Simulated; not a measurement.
All-electron atom: Rn LXXIX in [He] 2s2 2p4. Method: scalar-relativistic Kohn-Sham, PBE, spin-polarised, spherical densities, finite nucleus; open shells are filled with parallel spins first (spin-orbit coupling, left out, can overturn this in heavy ions); Fermi nuclear charge, rms radius 5.6915 fm; computed with a radial shooting solver on a logarithmic mesh with Libxc functionals.

Normalised radial functions P(r) = r R(r), r in bohr:

```
   r/bohr * 1s up, o 1s down, + 2s up (the largest magnitude, 7.18, reaches the edge; | marks zero, & curves that meet)
 0.001351                             |    +      &
 0.001787                             |    +        &
 0.002365                             |     +          &
 0.003154                             |      +            &
 0.004173                             |       +             &
 0.005521                             |        +               &
 0.007306                             |       +                  &
 0.009666                             |       +                  &
  0.01279                             |    +                    &
  0.01692                             | +                   &
  0.02239                          +  |                 &
  0.02963                    +        |           &
   0.0392               +             |      &
  0.05228             +               |  &
  0.06917               +             |&
  0.09153                    +        &
   0.1211                        +    &
   0.1602                            +&
    0.212                             &
```

1s up: eigenvalue -107236 eV, 0 radial nodes, <r> = 0.0150 bohr, 90 % of the charge inside 0.0276 bohr. 1s down: eigenvalue -107198 eV, 0 radial nodes, <r> = 0.0150 bohr, 90 % of the charge inside 0.0276 bohr. 2s up: eigenvalue -25859 eV, 1 radial node at r = 0.0186 bohr, <r> = 0.0619 bohr, 90 % of the charge inside 0.0960 bohr.

Timing: the calculation behind this needed 0.07 s on one thread (processor not recorded).
